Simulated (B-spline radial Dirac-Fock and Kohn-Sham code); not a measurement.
The Pt-like isoelectronic sequence (78 electrons), Z = 96 to 110

These are calculated numbers from a radial finite-basis atomic code; the model is Dirac-Fock (average of configuration) total-energy differences with a finite nucleus, the Breit interaction including its frequency dependence, and self-energy and vacuum-polarisation corrections. Binding energies in eV, tabulated ground configurations ([Xe] 4f14 5d10 throughout). No correlation.

```csv
ion,1s,4s,5p1/2,5d3/2,outermost level,NIST ionisation energy
Cm¹⁸⁺,128609.2,2063.8,669.7,472.9,460.4 (5d5/2),460 ± 3
Bk¹⁹⁺,131966.4,2164.8,718.0,511.2,497.7 (5d5/2),497 ± 4
Cf²⁰⁺,135390.8,2268.8,767.8,550.8,536.1 (5d5/2),536 ± 4
Es²¹⁺,138888.0,2375.9,819.3,591.5,575.7 (5d5/2),576 ± 4
Fm²²⁺,142455.5,2486.1,872.5,633.5,616.4 (5d5/2),616 ± 4
Md²³⁺,146100.7,2599.5,927.3,676.7,658.3 (5d5/2),659 ± 4
No²⁴⁺,149823.2,2716.2,983.8,721.1,701.4 (5d5/2),701 ± 4
Lr²⁵⁺,153619.8,2836.0,1042.1,766.7,745.5 (5d5/2),745 ± 4
Rf²⁶⁺,157503.1,2959.4,1102.1,813.5,790.9 (5d5/2),791 ± 4
Db²⁷⁺,161470.5,3086.1,1163.9,861.6,837.4 (5d5/2),838 ± 4
Sg²⁸⁺,165524.8,3216.4,1227.4,910.8,885.0 (5d5/2),885 ± 4
Bh²⁹⁺,169668.5,3350.3,1292.9,961.3,933.7 (5d5/2),934 ± 4
Hs³⁰⁺,173907.9,3487.9,1360.2,1012.9,983.6 (5d5/2),984 ± 4
Mt³¹⁺,?,?,?,?,?,?
Ds³²⁺,182653.0,3774.3,1500.7,1119.9,1086.7 (5d5/2),1087 ± 4
```

Problem. Fill in the row of Mt³¹⁺.

Solution. 1s 178229.8, 4s 3629.1, 5p1/2 1429.5, 5d3/2 1065.8, outermost 1034.6 (5d5/2), NIST 1035 ± 4 eV.

NIST's values are for the lowest levels; a dash marks a value that is missing or belongs to another shell. Their kind here: theoretical.
